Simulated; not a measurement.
The numbers below are computed, except where a source is named.
Species: Bk. Configuration: [Rn] 5f9 7s1.5 7p0.5 (fractional occupations, a model configuration). Level of theory: Dirac Kohn-Sham, PBEsol, spin-unpolarised, spherical densities, finite nucleus; open shells fill j = l - 1/2 first; Fermi nuclear charge, rms radius 5.82 fm (estimated from 0.836 A^(1/3) + 0.57 fm) (a radial shooting solver on a logarithmic mesh with Libxc functionals).

Spin-orbit splittings of the eigenvalues, e(l+1/2) - e(l-1/2), with zeta = 2 splitting/(2l+1) and mean radii in bohr:

| shell | occ. | splitting (eV) | zeta (eV) | <r> j=l-1/2 | <r> j=l+1/2 |
|---|---|---|---|---|---|
| 2p | 6 | 4994 | 3329 | 0.04177 | 0.05271 |
| 3p | 6 | 1166 | 777.6 | 0.1271 | 0.1467 |
| 3d | 10 | 229.3 | 91.72 | 0.1261 | 0.1317 |
| 4p | 6 | 312.3 | 208.2 | 0.2910 | 0.3289 |
| 4d | 10 | 56.34 | 22.53 | 0.3234 | 0.3345 |
| 4f | 14 | 15.33 | 4.380 | 0.3190 | 0.3243 |
| 5p | 6 | 78.68 | 52.45 | 0.6219 | 0.7024 |
| 5d | 10 | 11.70 | 4.680 | 0.7745 | 0.8026 |
| 5f | 9 | 1.444 | 0.4125 | 1.230 | 1.288 |
| 6p | 6 | 12.09 | 8.060 | 1.492 | 1.769 |
| 7p | 0.5 | 0.5962 | 0.3974 | 5.353 | 6.470 |

The calculation behind this needed 0.21 s of wall time on one thread of Arm Neoverse V2. The host was shared with other jobs.
